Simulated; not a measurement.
`COB(O)S` → `[CH2]` (triplet) + `OB(O)S`  (formal loss of a carbene)

Calculated with an electronic-structure code (gas phase, PBE0-D4/def2-TZVP geometries, no zero-point term in ΔE). CBS: MP2 limit from def2 TZ/QZ plus the TZ coupled-cluster correction, frozen cores. This one scheme is used for every species. DFT in def2-TZVPP. B3LYP here is the variant with VWN-RPA as its local correlation; programs differ in this. Triplets are unrestricted, without spin–orbit coupling. One conformer a species, not always the lowest.

```
             level  ΔE (kcal/mol)  difference from CCSD(T)/CBS
            PBE-D4           94.9                          2.0
            B2PLYP           91.4                         -1.5
               PBE           93.4                          0.5
             B3LYP           90.1                         -2.8
    MP2/def2-TZVPP           92.8                         -0.1
CCSD(T)/def2-TZVPP           90.7                         -2.2
     HF/def2-QZVPP           59.6                        -33.3
    MP2/def2-QZVPP           94.1                          1.2
SCS-MP2/def2-QZVPP           95.5                          2.6
    CCSD/CBS(def2)           90.3                         -2.6
       CCSD(T)/CBS           92.9                            0
```

Largest T1 diagnostic among the species: 0.012.

From PBE to PBE0 (25 % exact exchange), in def2-TZVPP and without D4, ΔE moves by −2.2 kcal/mol. The D4 term adds +2.5 kcal/mol with B3LYP and +1.3 kcal/mol with PBE0; it sums over pairs of atoms, weighted by their polarisabilities, and B3LYP, whose exchange is more repulsive, gets the larger term. In def2-TZVPP, CCSD(T) changes the Hartree–Fock value by +31.1 kcal/mol (the triples alone add +2.7 kcal/mol) and MP2 changes it by +33.2 kcal/mol.

CCSD(T)/CBS has its own doubt, a few kJ/mol and more with outer-core shells, so smaller differences from it don't rank the levels.

Wall-clock times of runs on species here (3 to 10 atoms): PBE-D4/def2-TZVPP single point (3 runs), 0.5 to 3.4 s each on 2 threads; CCSD(T)/def2-TZVPP single point (3 runs), 1 to 57 s each on 2 threads, plus one NVIDIA H100 GPU for one of the runs; PBE0-D4/def2-TZVP relaxation (3 runs), 2.4 to 52 s each on 2 threads, plus one NVIDIA H100 GPU for one of the runs; MP2/def2-QZVPP single point, 47 s on 2 threads. The processor was AMD EPYC 7R13 (where recorded). Some hosts and some GPUs were shared with other jobs. The program was a development build.
